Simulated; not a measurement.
Input (B3LYP-D3(BJ)/def2-TZVP):

Input:
```yaml
crystal:
  periodic: [false, false, false]
  atoms:
    - {symbol: F, position_ang: [-1.08028986, -0.24105696, 0.01761501]}
    - {symbol: C, position_ang: [-0.02054121, 0.36680063, -0.01744873]}
    - {symbol: F, position_ang: [1.10078822, -0.11778450, -0.04586309]}
basis:
  gaussian:
    orbitals: def2-TZVP
hamiltonian:
  xc: b3lyp
  dispersion: d3bj
total_charge: 1
magnetization: {spin_polarized: true, initial_magnetization: 1}
relax: {f_tol: 0.002, max_steps: 150}
```

End of the output:

```
reference -6459.76771272 eV, -237.3920848548 hartree; 12, 11 occupied and 81, 82 virtual orbitals, 492 factors
relax step   2: F+E_penalty+E_count = -6459.79929741 eV  Δ(F+E_penalty+E_count) = -4.799e-3 eV  max|allowed force component| = 2.274e-1 eV/Å  Δτ_max = 0.0066 Å  (33 SCF iters, accepted)
these checks for a lower state are left out or cut short: starts, cluster_reference, orbital_swaps, neighbouring_geometries, increment
integrals: 0.01 GiB planned
492 factors; their error is unknown
mean field: 0.24 GiB planned
mean field evaluation 32: about -6459.7699 eV, gradient 2.1e-5 eV
mean field -6459.76986470 eV, -237.3921639385 hartree, gradient 2.1e-5 eV, S^2 0.752643; 0 other end points of the search recorded, 0 dependent functions left out
the calculation of the forces begins
reference -6459.77000069 eV, -237.3921689362 hartree; 12, 11 occupied and 81, 82 virtual orbitals, 492 factors
relax step   3: F+E_penalty+E_count = -6459.80160180 eV  Δ(F+E_penalty+E_count) = -2.304e-3 eV  max|allowed force component| = 1.601e-2 eV/Å  Δτ_max = 0.0082 Å  (31 SCF iters, accepted)
these checks for a lower state are left out or cut short: starts, cluster_reference, orbital_swaps, neighbouring_geometries, increment
integrals: 0.01 GiB planned
492 factors; their error is unknown
mean field: 0.24 GiB planned
mean field -6459.76986754 eV, -237.3921640427 hartree, gradient 4.0e-5 eV, S^2 0.752641; 0 other end points of the search recorded, 0 dependent functions left out
the calculation of the forces begins
reference -6459.77000353 eV, -237.3921690405 hartree; 12, 11 occupied and 81, 82 virtual orbitals, 492 factors
relax step   4: F+E_penalty+E_count = -6459.80160467 eV  Δ(F+E_penalty+E_count) = -2.869e-6 eV  max|allowed force component| = 8.485e-4 eV/Å  Δτ_max = 0.0002 Å  (22 SCF iters, accepted)
integrals: 0.01 GiB planned
492 factors; their error is unknown
mean field: 0.24 GiB planned
mean field -6459.76986754 eV, -237.3921640427 hartree, gradient 4.0e-5 eV, S^2 0.752641; 1 other end points of the search recorded, 0 dependent functions left out
the calculation of the forces begins
reference -6459.77000353 eV, -237.3921690405 hartree; 12, 11 occupied and 81, 82 virtual orbitals, 492 factors
Total energy: -6459.80174066 eV, -237.3933353586 hartree
Atom 0 at    -1.067180    -0.246661     0.017282 Å, force    -0.000791    -0.000460     0.000026 eV/Å
Atom 1 at    -0.021370     0.379500    -0.017523 Å, force    -0.000057     0.000832    -0.000005 eV/Å
Atom 2 at     1.088507    -0.124880    -0.045456 Å, force     0.000848    -0.000372    -0.000021 eV/Å
Dipole moment:    -0.012000     0.211748    -0.001287 e Å
```
